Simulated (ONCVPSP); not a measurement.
## What the settings do to the ONCV potential of Ra (Z = 88)

Base potential:

- Element: radium (Ra)
- Generator: ONCVPSP 4.0.1
- Type: optimised norm-conserving Vanderbilt (ONCV)
- Functional: LDA (Perdew-Zunger)
- Relativity: scalar-relativistic
- Frozen core: [Xe] 4f14 5d10
- Valence charge: 10
- Reference configuration: 6s2 6p6 7s2
- Partial waves: 6s+7s: rc 3.00 bohr, ncon 5, nbas 8, qcut 4.7 1/bohr, 2 projectors; 6p: rc 3.50 bohr, ncon 5, nbas 8, qcut 4.7 1/bohr, 2 projectors, debl 3.4 Ha; d scattering state at 0.41 Ha: rc 3.05 bohr, ncon 4, nbas 9, qcut 3.3 1/bohr, 2 projectors, debl 2.5 Ha
- Local potential: polynomial inside 2.75 bohr (lpopt 1, dvloc0 0 Ha)
- Core correction: none

In the d channel the program set the typed energies aside and used 0.050, 2.550 Ha.

Cutoffs, loose and tight: the cutoffs (Ha) at which the residual kinetic energy of the hardest occupied pseudo-wave falls to 1 and 0.1 mHa per electron. They do not see the model core or the augmentation charge, which bear on the density cutoff. Test errors are all-electron minus pseudo excitation energies from the reference, over the configurations 6s2 6p6 7s1; 6s2 6p6 7s0; 6s2 6p6 7s1.5; 6s2 6p6 6d1 7s1. A dash means not determined; rows that change the core or the reference have their own tests.

```tsv
change	outcome	cutoff, loose	cutoff, tight	bound ghosts	GHOST(+) flags above zero	largest test error (meV)
base	generated, projector energies reset by the program	7.5 Ha	8.9 Ha	none	none	-3.7
p: rc 2.84	generated, projector energies reset by the program	8.1 Ha	9.9 Ha	none	none	-3.7
p: rc 3.36	generated, projector energies reset by the program	7.5 Ha	8.9 Ha	none	none	-3.7
p: rc 3.8	generated, projector energies reset by the program	7.5 Ha	8.9 Ha	none	none	-3.7
p: rc 4.28	generated, projector energies reset by the program	7.5 Ha	8.9 Ha	none	none	-3.7
p: rc 4.64	generated, projector energies reset by the program	7.5 Ha	8.9 Ha	none	none	-3.8
p: rc 5	generated, projector energies reset by the program	7.5 Ha	8.9 Ha	none	none	-4.0
```

(1) What comes out with this change to the base: p: rc 2.4; local potential polynomial inside 2.40 bohr (lpopt 1, dvloc0 0 Ha)?

## Answers

(1) outcome: generated, projector energies reset by the program; cutoff, loose: 9.8 Ha; cutoff, tight: 25 Ha; bound ghosts: none; GHOST(+) flags above zero: none; largest test error (meV): -3.5.

Reading the sweep of the p radius (base included, trends over the rows without a ghost): The loose cutoff falls from 9.8 Ha at 2.4 to 7.5 Ha at 5 bohr. A larger radius leaves more room for a smooth pseudo-wave, so fewer plane waves are needed; a smaller one forces it to follow the all-electron wave where it bends sharply. The median size of the test errors (rows with all tests solved) is not monotonic: lowest 1.4 meV at 3.5 bohr, highest 2.4 meV at 5 bohr.

Timing: 8 timed runs behind this took 5.2 to 6.7 s of wall time each (median 6 s), on one thread (processor not recorded).
